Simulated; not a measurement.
All-electron atom: Pa3+ in [Rn] 5f1 7p1 (not the ground configuration). Method: scalar-relativistic Kohn-Sham, PBE, spin-unpolarised, spherical densities, point nucleus; computed with a radial shooting solver on a logarithmic mesh with Libxc functionals.

Normalised radial functions P(r) = r R(r), r in bohr:

```
   r/bohr * 7p (the largest magnitude, 0.604, reaches the edge; | marks zero)
 0.002318                             *
 0.002698                             *
 0.003166                             *
 0.003716                             *
  0.00436                             *
 0.005117                             |*
 0.006005                             |*
 0.006991                             |*
 0.008203                             |*
 0.009627                             |*
   0.0113                             | *
  0.01326                             | *
  0.01556                             | *
  0.01826                             |  *
  0.02125                             |  *
  0.02494                             |  *
  0.02927                             |  *
  0.03435                             |  *
  0.04031                             |  *
   0.0473                             | *
  0.05507                             |*
  0.06462                            *|
  0.07583                           * |
  0.08899                         *   |
   0.1044                        *    |
   0.1226                         *   |
   0.1427                          *  |
   0.1674                             *
   0.1965                             |  *
   0.2306                             |    *
   0.2706                             |      *
   0.3175                             |    *
   0.3696                             | *
   0.4338                          *  |
   0.5091                      *      |
   0.5974                   *         |
    0.701                     *       |
   0.8227                          *  |
   0.9654                             |    *
    1.124                             |          *
    1.319                             |              *
    1.548                             |             *
    1.816                             |       *
    2.131                           * |
    2.501                *            |
    2.912        *                    |
    3.417  *                          |
     4.01  *                          |
    4.706      *                      |
    5.522             *               |
     6.48                    *        |
    7.544                         *   |
    8.853                           * |
    10.39                             *
    12.19                             *
```

7p: eigenvalue -17.914 eV, 5 radial nodes at r = 0.0603, 0.171, 0.394, 0.876, 2.08 bohr, <r> = 3.94 bohr, 90 % of the charge inside 5.51 bohr.

Timing: the calculation behind this took 0.15 s (wall time) on one thread (processor not recorded).
